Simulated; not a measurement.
Numerical settings for neutral bohrium, [Rn] 5f14 6d5 7s2. All-electron calculation, scalar-relativistic Kohn-Sham, PBEsol, spin-polarised, spherical densities, finite nucleus; open shells are filled with parallel spins first (spin-orbit coupling, left out, can overturn this in heavy ions); Fermi nuclear charge, rms radius 5.97 fm (estimated from 0.836 A^(1/3) + 0.57 fm). Program: a radial shooting solver on a logarithmic mesh with Libxc functionals. The defaults (mesh step 0.008 in ln r, mesh end at 40 bohr or more with all orbitals vanishing there, Anderson mixing 0.5 over 9 steps, residual threshold near 1e-9 with the energy settled to 1e-9 hartree or 1e-11 of itself, here a cap of 67 iterations) give E = -41470.628 hartree and 6d at -5.329 eV in 15 iterations. Times are rough (one thread of a shared host). Changes against that run (0 stands for a change within the tolerance of the run):

setting                    iterations         converged  E (mhartree)  e(6d) (meV)  CPU (s)
mesh step in ln r 0.005            15               yes             0            0     0.62
mesh step in ln r 0.02             15               yes      +0.00449            0     0.17
mesh step in ln r 0.012            15               yes             0            0     0.27
mesh end (bohr) 400                15               yes             0            0      0.4
mesh end (bohr) 1                  14  level above zero     +5.13e+05    +9.82e+05     0.29
residual threshold 0.001           10               yes             0        -1.05     0.31
residual threshold 1e-13           22               yes             0            0     0.47
mixing 1.5                         15               yes             0            0     0.41
linear mixing, mixing 1            67                no     +3.27e+05    -9.04e+05        5
linear mixing, mixing 0.5          30               yes             0            0     0.65
mixing history 2                   21               yes             0            0     0.49
iteration cap 2                     2                no     -3.03e+03    -6.46e+03     0.09

Settled on a wrong energy, with an occupied level pushed above zero by the early mesh end: mesh end (bohr) 1 (+513 hartree). Apart from these: no run marked as converged misses the energy by more than 1 mhartree. A mesh that ends early acts as a hard wall.

Hardware used for the timed runs behind this: one thread of Arm Neoverse V1. The machines were shared with other jobs.
